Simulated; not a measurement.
U60+, 32 electrons, occupied as [Ar] 3d10 4s2 4p2.

Method: Dirac Kohn-Sham, BLYP, spin-unpolarised, spherical densities, finite nucleus; open shells fill j = l - 1/2 first; Fermi nuclear charge, rms radius 5.8571 fm; computed with a radial shooting solver on a logarithmic mesh with Libxc functionals.

Energy parts (eV):
total: -682156.29
kinetic: 851136.71
electron-nucleus: -1637035.94
Hartree: 112935.61
exchange-correlation: -9192.68

Orbitals (lengths in bohr, moments of r in powers of bohr; r(max) is where P^2 peaks):
orbital,occ.,eigenvalue (eV),<r>,<r^2>,r(max)
1s1/2,2,-119270.5,0.01366,0.0002621,0.008131
2s1/2,2,-25167.91,0.05645,0.003846,0.04853
2p1/2,2,-24435.75,0.04567,0.002645,0.03460
2p3/2,4,-20593.33,0.05584,0.003799,0.04351
3s1/2,2,-8841.758,0.1448,0.02411,0.1358
3p1/2,2,-8515.310,0.1357,0.02155,0.1255
3p3/2,4,-7593.183,0.1528,0.02709,0.1426
3d3/2,4,-7086.691,0.1314,0.02013,0.1093
3d5/2,6,-6896.249,0.1364,0.02158,0.1139
4s1/2,2,-4334.724,0.2869,0.09291,0.2855
4p1/2,2,-4190.300,0.2813,0.09003,0.2792
4p3/2,0,-3869.902,0.3055,0.1059,0.3054

The highest occupied level is 4p1/2 at -4190.3 eV. The density falls to 0.001 e/bohr^3 at r = 0.73 bohr. Summed over all electrons, <r^2> = 0.8043 bohr^2, which gives a Langevin (diamagnetic) susceptibility term of -0.637 x 10^-6 cm^3/mol.

Run time: the calculation behind this took 0.08 s on one thread (processor not recorded).
